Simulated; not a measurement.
Values are calculated unless marked as measured or tabulated.
Species: the plutonium ion Pu4+. Configuration: [Rn] 5f4. Code: a radial shooting solver on a logarithmic mesh with Libxc functionals. Model: scalar-relativistic Kohn-Sham, RPBE, spin-polarised, spherical densities, point nucleus; open shells are filled with parallel spins first (spin-orbit coupling, left out, can overturn this in heavy ions).

Normalised radial functions P(r) = r R(r), r in bohr:

```
   r/bohr * 6s up, o 6s down, + 6p up (the largest magnitude, 1.02, reaches the edge; | marks zero, & curves that meet)
 0.002078                             +  &
 0.003253                             +  &
 0.005132                             |+  &
 0.008096                             | +&
  0.01267                             |& +
  0.01999                           & |   +
  0.03155                        &    |    +
  0.04937                          &  | +
   0.0779                         +   |    &
   0.1219                       +     |     o*
   0.1924                      &      |   +
   0.3035                       &     |      +
   0.4751                   +         |             o*
   0.7495                      +     o*
    1.183  &                          |                   +
    1.851            &                |                     +
     2.92                          &  |      +
    4.571                             &
    7.211                             &
```

6s up: eigenvalue -90.641 eV, 5 radial nodes at r = 0.0148, 0.0611, 0.157, 0.345, 0.745 bohr, <r> = 1.37 bohr, 90 % of the charge inside 1.94 bohr. 6s down: eigenvalue -88.209 eV, 5 radial nodes at r = 0.0148, 0.0611, 0.157, 0.345, 0.744 bohr, <r> = 1.38 bohr, 90 % of the charge inside 1.95 bohr. 6p up: eigenvalue -61.564 eV, 4 radial nodes at r = 0.0578, 0.164, 0.377, 0.847 bohr, <r> = 1.65 bohr, 90 % of the charge inside 2.35 bohr.

Timing: the calculation behind this took 0.37 s of wall time on one thread (processor not recorded).
